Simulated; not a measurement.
Computed with an electronic-structure code on PBE0-D4/def2-TZVP structures; ΔE is electronic, products minus reactants. CCSD(T)/CBS adds triple-zeta CCSD(T) − MP2 to the extrapolated MP2 energy (def2 sets, frozen cores). DFT in def2-TZVPP. B3LYP here is the variant with VWN-RPA as its local correlation; programs differ in this. One conformer a species, not always the lowest.

Consider the redistribution: `[SiH3]B(Cl)Cl` + `C=CC[SiH](F)F` → `C=CCB(Cl)Cl` + `F[SiH](F)[SiH3]`.

```tsv
level	ΔE (kJ/mol)	difference from CCSD(T)/CBS
BLYP-D4	-4.3	-2.2
B97M-V	-7.7	-5.6
B3LYP-D4	-4.0	-1.9
r2SCAN0-D4	-3.5	-1.4
CAM-B3LYP-D4	-3.9	-1.8
B2PLYP	-3.0	-0.9
B3LYP	-3.8	-1.7
r2SCAN0	-3.2	-1.1
CAM-B3LYP	-3.5	-1.4
LC-ωPBE	-5.0	-2.9
HF/def2-SVP	-8.5	-6.4
CCSD/def2-SVP	-6.8	-4.7
CCSD(T)/def2-SVP	-6.6	-4.5
CCSD(T)/def2-TZVPP	-2.6	-0.5
HF/CBS(def2)	-3.6	-1.5
MP2/CBS(def2)	-2.0	0.1
CCSD(T)/CBS	-2.1	0
```

Largest T1 diagnostic among the species: 0.013.

Leaving LDA and LC-ωPBE aside and taking each functional with its dispersion term where it has one, the values, not all of them listed here, spread over 6.4 kJ/mol, from B97M-V to ωB97M-V. At CCSD(T), def2-SVP lies −4.5 kJ/mol from the extrapolated value and def2-TZVPP −0.5 kJ/mol.

CCSD(T)/CBS has its own doubt, a few kJ/mol and more with outer-core shells, so smaller differences from it don't rank the levels.

Wall-clock times of runs on species here (7 to 12 atoms): LC-wPBE/def2-TZVPP single point, 1.8 s on 4 threads; CCSD(T)/def2-TZVPP single point (4 runs), 32 s to 9.8 min each on 2 to 4 threads. They ran on various Arm Neoverse processors (where recorded). Some hosts were shared, so the times are rough. The program was a development build.
